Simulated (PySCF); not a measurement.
All of these have the formula C6H14Ge. Method: TDDFT CAM-B3LYP/def2-SVPD, vertical, gas phase, core orbitals frozen in the response in PySCF. Geometries: PBE0-D3(BJ)/def2-SVP; one conformer of each isolated species. Triplets are in the Tamm–Dancoff approximation. 'Strongest' means the level of largest summed f among the lowest 10 singlets; it needn't be the same kind of state in each. Relativistic effects are left out although some hold elements past zinc.

Task: Rank by computed lowest singlet excitation energy, lowest first.
A. `C=C(C)[C@@H](C)[CH2][GeH3]`
B. `C[CH2][GeH]1[CH2]CC[CH2]1`
C. `[CH3][GeH2][CH]1CCCC1`
D. `C=[C](C)[GeH2][CH](C)C`
E. `C[C@H]1CCC[CH2][GeH2]1`

Result: D (6.62 eV), A (6.96 eV), E (7.18 eV), B (7.38 eV), C (7.56 eV).

```tsv
SMILES	S1 (eV)	gap (eV)	T1 (eV)	first f ≥ 0.01 (nm)	f (strongest)	HOMO (eV)	S1 mainly
C=[C](C)[GeH2][CH](C)C	6.62	9.59	4.23	187	0.28	-8.56	H-1→L (31%)
C=C(C)[C@@H](C)[CH2][GeH3]	6.96	9.54	4.30	178	0.26	-8.50	H→L (73%)
C[C@H]1CCC[CH2][GeH2]1	7.18	9.91	6.98	167	0.18	-8.68	H→L (85%)
C[CH2][GeH]1[CH2]CC[CH2]1	7.38	10.19	7.18	168	0.07	-8.90	H→L (75%)
[CH3][GeH2][CH]1CCCC1	7.56	10.37	7.39	164	0.16	-9.18	H→L (88%)
```

H and L stand for HOMO and LUMO.

Mean S1 by what the SMILES shows (count): single bonds only 7.37 eV (3); a double or triple bond but no aromatic ring 6.79 eV (2).

- `C=[C](C)[GeH2][CH](C)C`: Löwdin shares by element: HOMO carbon 64% or more, germanium 9% (atoms not listed hold the other 27%); LUMO carbon 38% or more, germanium 17%, hydrogen 7% or more (atoms not listed hold the other 38%).
- `C=C(C)[C@@H](C)[CH2][GeH3]`: Löwdin shares by element: HOMO carbon 80% or more (atoms not listed hold the other 20%); LUMO germanium 38%, hydrogen 12% or more, carbon 6% or more (atoms not listed hold the other 45%).
- `C[C@H]1CCC[CH2][GeH2]1`: Löwdin shares by element: HOMO carbon 47% or more, germanium 19% (atoms not listed hold the other 34%); LUMO germanium 29%, carbon 11% or more, hydrogen 7% or more (atoms not listed hold the other 52%).
- `C[CH2][GeH]1[CH2]CC[CH2]1`: Löwdin shares by element: HOMO carbon 53% or more, germanium 21% (atoms not listed hold the other 26%); LUMO germanium 22%, carbon 19% or more (atoms not listed hold the other 59%).
- `[CH3][GeH2][CH]1CCCC1`: Löwdin shares by element: HOMO carbon 46% or more, germanium 21% (atoms not listed hold the other 32%); LUMO germanium 30%, carbon 12% or more, hydrogen 11% or more (atoms not listed hold the other 46%).

Time and hardware: 5 timed runs behind this (TDDFT CAM-B3LYP/def2-SVPD; inputs of 21 atoms) took 3.5 to 14 min of wall time each (median 9 min), on one thread of various Arm Neoverse and Intel Xeon processors. The hosts were shared, so the times are rough.
